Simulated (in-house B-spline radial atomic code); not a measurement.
# The fermium ion Fm⁷⁺: [Rn] (5f5/2)6 (5f7/2)1

Level of theory: Dirac-Hartree-Fock, average of the jj configuration, Fermi nucleus of rms radius 5.88517 fm; calculated with an all-electron radial atomic-structure program (B-spline basis).

Effective charges: Z_r = [3n² - l(l+1)]/(2<r>) from the radius, Z_e = n√(-2ε) from the energy, and Slater's rules. Values are occupation-weighted means over j. An effective charge above Z reflects the relativistic contraction of the inner shells.

```
shell  electrons   ε (eV)  <r> (bohr)     Z_r     Z_e  Slater
   1s          2  -143140     0.01201  124.95  102.57   99.70
   2s          2   -27917     0.04946  121.30   90.60   95.85
   2p          6   -23081     0.04713  106.09   82.38   95.85
   3s          2  -7407.6      0.1293  104.41   70.00   88.75
   3p          6  -6052.8      0.1344   93.01   63.28   88.75
   3d         10  -4769.5      0.1248   84.16   56.17   78.85
   4s          2  -2107.6       0.279   86.03   49.78   72.25
   4p          6  -1653.5       0.301   76.41   44.10   72.25
   4d         10  -1171.5       0.314   66.89   37.12   60.85
   4f         14  -719.94      0.3044   59.13   29.10   49.45
   5s          2  -587.09      0.5693   65.87   32.84   42.35
   5p          6     -436      0.6366   57.34   28.30   42.35
   5d         10   -265.9      0.7353   46.92   22.10   28.85
   6s          2  -170.75       1.189   45.43   21.26   16.30
   6p          6  -125.29       1.387   38.22   18.21   16.30
   5f          7  -119.92      0.9309   33.84   14.84   19.90
```

The least bound orbital is 5f7/2 at -115.8 eV, while the most diffuse is 6p3/2 (<r> = 1.446 bohr against 0.9492 bohr): energy order and size order differ.

For the 1s electron the small component carries 15.5 % of the norm, the zero-frequency Breit interaction raises the level by 687.8 eV, self-energy by 496.5 eV, and vacuum polarisation lowers it by 141.1 eV.

The density falls to 0.001 bohr⁻³ at 2.861 bohr; Σ<r²> = 36.446 bohr² gives, by the non-relativistic formula and without the paramagnetism of open shells, a Langevin diamagnetic susceptibility of -28.87×10⁻⁶ cm³/mol.

Run time: the run behind this took 1.6 s of wall time on one thread (processor not recorded).
